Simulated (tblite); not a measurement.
Compound: C₃H₆FSi₂ (doublet state).
Numbering: `[C:1]#[C:2][SiH2:3][C@H:4]([F:5])[SiH3:6]` (hydrogens: H7, H8 on Si3; H9 on C4; H10, H11, H12 on Si6)

Cartesian coordinates in Å at the GFN2-xTB level; atoms count from 1:
```
atom  x, y, z in Å
C1    -1.7750    2.6965   -0.7358
C2    -1.5848    1.5606   -0.3983
Si3   -1.4989   -0.2053    0.1992
C4     0.2274   -0.7695   -0.4439
F5     0.3058   -2.1479   -0.2018
Si6    1.7800    0.0610    0.3279
H7    -2.5638   -1.0020   -0.4160
H8    -1.5469   -0.2504    1.6624
H9     0.2586   -0.6754   -1.5350
H10    1.7191   -0.1461    1.7743
H11    2.9598   -0.5975   -0.2314
H12    1.7200    1.4753   -0.0276
```

Computed with GFN2-xTB (tblite): harmonic, unscaled wavenumbers at the GFN2-xTB geometry, gas phase. The method is semi-empirical: single wavenumbers can be off by several per cent or more. Modes of hydrogen on silicon can be 10 to 20 % off. One conformer, not necessarily the lowest. Open shells enter through the occupations alone, without spin polarisation, and single modes of such species can be off by tens of per cent.

Harmonic wavenumbers (cm⁻¹): 36.7, 81.3, 106.8, 160.3, 182.3, 217.0, 241.0, 275.6, 435.9, 472.0, 494.7, 543.3, 616.1, 649.1, 674.7, 750.7, 762.8, 771.6, 787.7, 806.2, 972.6, 1062.9, 1254.3, 2196.7, 2243.8, 2254.8, 2282.6, 2283.4, 2309.5, 2904.8.

A = 3143, B = 1481, C = 1093 MHz; mass 116.999 u (most abundant isotopes); point group C1, symmetry number 1; spin multiplicity 2.

What is the zero-point energy?

½Σν̃ = 14416 cm⁻¹ = 172.45 kJ/mol.

Entropy at 298.15 K, 1 bar (ideal gas, RRHO, classical rotation)?

Translation 168.25, rotation 119.40, vibration 117.55, spin (R ln 2) 5.76: S = 411.0 J/(mol K).

And Cp and H(298.15 K) − H(0)?

Cp = 147.31 J/(mol K), of which vibrations give 114.06 (their classical limit is 30 R = 249.4); H(298.15 K) − H(0) = 28.09 kJ/mol without the zero-point energy, 18.18 from vibrations.

How do the functions run with temperature in this model?

| T (K) | S (J/(mol K)) | Cp (J/(mol K)) | H − H(0) (kJ/mol) | G − H(0) (kJ/mol) | ln q(vib) |
| --- | --- | --- | --- | --- | --- |
| 100 | 293.0 | 77.6 | 5.43 | -23.87 | 1.79 |
| 200 | 358.6 | 115.6 | 15.12 | -56.60 | 4.35 |
| 300 | 411.9 | 147.8 | 28.36 | -95.20 | 6.85 |
| 500 | 497.9 | 188.3 | 62.39 | -186.56 | 11.52 |
| 800 | 594.5 | 222.2 | 124.43 | -351.15 | 17.55 |
| 1000 | 645.7 | 236.8 | 170.40 | -475.30 | 21.04 |

q(vib) and H(0) count from the zero-point level.

What must be added to the electronic energy to get the Gibbs energy at 298.15 K and 1 bar?

ZPE + [H(298.15 K) − H(0)] − T·S = 172.45 + 28.09 − 122.53 = 78.01 kJ/mol.

Which modes carry the vibrational entropy at 298.15 K?

36.7 cm⁻¹: 22.72; 81.3 cm⁻¹: 16.15; 106.8 cm⁻¹: 13.92; 160.3 cm⁻¹: 10.65; 182.3 cm⁻¹: 9.64; 217.0 cm⁻¹: 8.30 J/(mol K); the other 24 give 36.17 together.

Hindered rotation and anharmonicity are outside this model. Other conformers, if any are populated, would add a mixing term that is left out. The structure is chiral; the term R ln 2 for an equal mix with its mirror image is left out.

Hardware: an Arm Neoverse V1 with one thread, no GPU, shared host. Cost: 0.36 s wall. The figure is for the frequency step alone.
